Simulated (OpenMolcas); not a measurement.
# Pa4+: moving or changing the point charges

Pa4+ among 6 point charges of -1.5 e arranged as a trigonal antiprism (D3d), 2.62 Å from the ion, with a polar angle of 48.2° against the regular 54.74°.

```
Program             : OpenMolcas
Method              : SS-CASPT2, IPEA 0.25 Eh, imaginary shift 0.1 Eh (closed shells correlated: 6s 6p)
Basis               : ANO-RCC-VDZP [8s7p5d3f1g]
Scalar Hamiltonian  : DKH2, point nucleus
Active space        : 1 electron in 7 orbitals (5f)
State averaging     : 2S+1 = 2 odd, 7 roots
Spin-orbit coupling : RASSI with atomic mean-field integrals over the reference wave functions
```

Runs around this geometry, states (labels of D3, the rotations of D3d). Energies in cm-1 above the lowest state or level, χT in cm3 K/mol.

```tsv
R (Å)	q (e)	Ground state	First state of that spin	First gap with spin-orbit (degeneracies)	Width of lowest J	χT at 300 K
2.62	-0.75	2A2	2A1 200	860 (2, 2)	1014	0.636
2.62	-1.5	2A2	2A1 290	1950 (2, 2)	2183	0.553
2.76	-1.5	2A2	2A1 240	1550 (2, 2)	1820	0.579
3.14	-1.5	2A2	2A1 170	890 (2, 2)	1154	0.649
```

Taking the width of the lowest J multiplet as R^-n, n = -ln(1154 / 2183) / ln(3.14 / 2.62) = 3.5 between the shortest and longest distance.

Scaling the charges by -0.75 / -1.5 = 0.50 scales the width of the lowest J multiplet by 1014 / 2183 = 0.46; with fixed orbitals a first-order splitting would follow the charge.

Roots that are degenerate in the reference are averaged as groups; the widest CASPT2 spread within a group is 69 cm-1 (the 2-fold group of multiplicity 2 near 2930 cm-1 above the lowest state of its run, R = 2.62, q = -1.5). Shifts and gaps below about the spread of the groups concerned are not significant. This is an electrostatic model: the charges have no orbitals. No measured value stands beside these numbers.

Run times: 4 timed runs behind this needed 1.4 to 1.8 s of wall time each, on one thread (processor not recorded). Launch command: `OMP_NUM_THREADS=1 MOLCAS_MEM=2252 MOLCAS_PROJECT=a pymolcas a.inp > a.log`.
